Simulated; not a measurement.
Db II, 104 electrons, occupied as [Rn] 5f14 6d2 7s1 7p1 (not the ground configuration). All-electron calculation, scalar-relativistic Kohn-Sham, r2SCAN, spin-polarised, spherical densities, finite nucleus; open shells are filled with parallel spins first (spin-orbit coupling, left out, can overturn this in heavy ions); meta-GGA in the generalised Kohn-Sham scheme; Fermi nuclear charge, rms radius 5.96 fm (estimated from 0.836 A^(1/3) + 0.57 fm). Program: a radial shooting solver on a logarithmic mesh with Libxc functionals.

Radial electron density D(r) = 4 pi r^2 rho(r):

r (bohr),D(r) (e/bohr),spin D(r)
0.0024,105.7,0.00292
0.002816,118.7,0.00312
0.003305,131.2,0.00325
0.003879,142.5,0.00326
0.004552,151.6,0.00311
0.005341,157.7,0.00278
0.006319,160.0,0.00224
0.007415,158.1,0.00160
0.008701,152.7,0.000932
0.01021,145.5,0.000438
0.01198,139.1,0.000370
0.01406,136.7,0.00101
0.0165,141.6,0.00258
0.01952,155.9,0.00528
0.02291,176.4,0.00863
0.02688,198.1,0.0123
0.03155,212.9,0.0160
0.03702,214.0,0.0201
0.04344,200.8,0.0259
0.05139,180.7,0.0358
0.06031,170.2,0.0482
0.07077,178.0,0.0580
0.08305,198.7,0.0550
0.09746,212.5,0.0319
0.1144,201.6,-0.00246
0.1353,168.3,-0.0198
0.1588,142.8,0.00733
0.1863,143.5,0.0631
0.2187,159.0,0.0923
0.2566,157.9,0.0615
0.3011,127.3,0.0144
0.3562,85.48,0.0343
0.418,63.30,0.122
0.4905,60.78,0.179
0.5756,61.45,0.130
0.6755,54.31,0.0332
0.7927,42.06,0.0135
0.9303,30.82,0.136
1.1,22.08,0.401
1.291,15.54,0.734
1.515,10.09,1.08
1.778,5.992,1.36
2.087,3.449,1.51
2.449,2.127,1.48
2.897,1.425,1.27
3.4,0.9806,0.951
3.99,0.6138,0.610
4.682,0.3290,0.329
5.494,0.1449,0.145
6.448,0.05072,0.0507
7.627,0.01269,0.0127
8.951,0.002465,0.00247
10.5,0.0003330,0.000333

D(r) has 5 maxima, at r = 0.00632, 0.0344, 0.0990, 0.237, 0.549 bohr, and minima at 0.0138, 0.0613, 0.171, 0.464 bohr, inside which lie 1.80, 10.63, 30.26, 62.95 electrons.

Timing: the run behind this took 0.42 s (wall time) on one thread (processor not recorded).
